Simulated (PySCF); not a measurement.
C₆H₈N₂OSi.
Geometry (PBE0-D3(BJ)/def2-SVP, Å), atoms numbered from 1 in this order:
```xyz
18
C6H8N2OSi angstrom
C     -1.5916    1.9852    1.8959
C     -1.1834    1.3620    0.9338
Si    -0.5975    0.4135   -0.5169
O     -1.2907   -1.0764   -0.5068
C     -2.5766   -1.4526   -0.0929
N      1.1434    0.1929   -0.3997
C      1.8706   -0.2740    0.6814
C      3.1777   -0.3032    0.2734
N      3.2853    0.1278   -1.0240
C      2.0693    0.4133   -1.3951
H     -1.9450    2.5369    2.7499
H     -0.8245    1.1545   -1.7809
H     -2.9304   -0.8469    0.7598
H     -2.5517   -2.5076    0.2177
H     -3.3037   -1.3536   -0.9168
H      1.3956   -0.5286    1.6259
H      4.0495   -0.6127    0.8485
H      1.7756    0.7884   -2.3766
```

Theory: PySCF 2.14.0, density-fitted response routines, TDDFT PBE0/def2-SVPD, vertical, gas phase, core orbitals frozen in the response.

Transition dipole moments from the ground state, in atomic units and in the frame of the coordinates above (overall signs are arbitrary), for the states with f of 0.002 or more among the lowest 9:

```
state  E (eV)      μx      μy      μz
   S1   5.069   0.243  -0.029  -0.141
   S2   5.134  -0.147   0.030  -0.001
   S3   5.906   0.128   0.029  -0.018
   S6   6.242   0.237  -0.067  -0.076
   S7   6.385   0.124  -0.189   0.291
   S8   6.429  -0.520  -0.134   0.715
   S9   6.447   0.082   0.121   0.015
```

(1) Work out the oscillator strengths.

(2) Which bond between heavy atoms lies closest to the direction of the S8 transition dipole?

(3) What angle do the transition dipoles of S7 and S8 make?

(4) What peak molar absorption coefficient would the strongest computed level give as a lone Gaussian band 0.5 eV wide at half height?

Results:

(1) f = (2/3) ΔE |μ|² with ΔE in hartree (27.2114 eV).

```
state  |μ|² (au)  |μ| (D)      f
   S1      0.080     0.72  0.010
   S2      0.023     0.38  0.003
   S3      0.018     0.34  0.003
   S6      0.067     0.66  0.010
   S7      0.136     0.94  0.021
   S8      0.799     2.27  0.126
   S9      0.022     0.37  0.003
```

(2) N6–C10, at 7° from it; next C8–N9 at 32°.

(3) |cos θ| = |μa·μb| / (|μa| |μb|) = 0.51, so θ ≈ 59° (taken between 0 and 90°, since the signs are arbitrary).

(4) ε(max) = 2.175×10⁸ f / FWHM, with the width in cm⁻¹. S8: 2.175×10⁸ × 0.1258 / 4033 ≈ 6800 L mol⁻¹ cm⁻¹.

The vertical ionisation energy (ΔSCF) is 8.68 eV, 2.23 eV above S9.

One conformer stands for the species.

Run time: the TDDFT PBE0/def2-SVPD run behind this (18 atoms in its input) took 6.8 min on one thread of Intel Xeon at 2.7 GHz, with a peak memory of 1.1 GiB. The host was shared with other jobs.
